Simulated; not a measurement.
Stepwise reaction of `C[C](C)(C)[Ge]([F])([F])[C](C)(C)C` with hydrogen fluoride, as a gas-phase model of exchange steps in deposition or etching. ΔE in kJ/mol.

Gas-phase electronic energies from the program, PBE0-D4/def2-TZVP geometries. CBS: MP2 limit from def2 TZ/QZ plus the TZ coupled-cluster correction, frozen cores. This one scheme is used for every species. Functionals use def2-TZVPP. B3LYP here is the variant with VWN-RPA as its local correlation; programs differ in this. For Ge outer-core shells are correlated without core-valence functions, which leaves a few kJ/mol of doubt a bond. Scalar relativity is left out up to krypton.

| step | reaction | PBE-D4 | B3LYP-D4 | ωB97M-V | CCSD(T)/CBS |
| --- | --- | --- | --- | --- | --- |
| 1 | `C[C](C)(C)[Ge]([F])([F])[C](C)(C)C` + H–F → `C[C](C)(C)[Ge]([F])([F])[F]` + `CC(C)C` | -76.9 | -84.7 | -82.2 | -70.1 |
| 2 | `C[C](C)(C)[Ge]([F])([F])[F]` + H–F → `[F][Ge]([F])([F])[F]` + `CC(C)C` | -29.7 | -37.1 | -38.8 | -26.9 |

(1) By hand: ΔE of the 2 steps together at CCSD(T)/CBS.

Results:

(1) (-70.1) + (-26.9) = -97.0 kJ/mol, or -48.5 kJ/mol a step.

In ΔE each step is higher than the one before. All are downhill at CCSD(T)/CBS. PBE-D4 differs from CCSD(T)/CBS by -6.8 to -2.8 kJ/mol a step. Isolated molecules leave out the surface, adducts and barriers. Largest T1 diagnostic: 0.012.

Wall-clock times of runs on species here: CCSD(T)/def2-TZVPP single point (5 runs), 0.25 s to 2 min each. They ran on 2 to 11 threads of AMD EPYC 7R13 or Intel Xeon 6975P-C (where recorded), plus one NVIDIA H100 GPU for 2 of the runs. Some shared hosts and GPUs; development build.
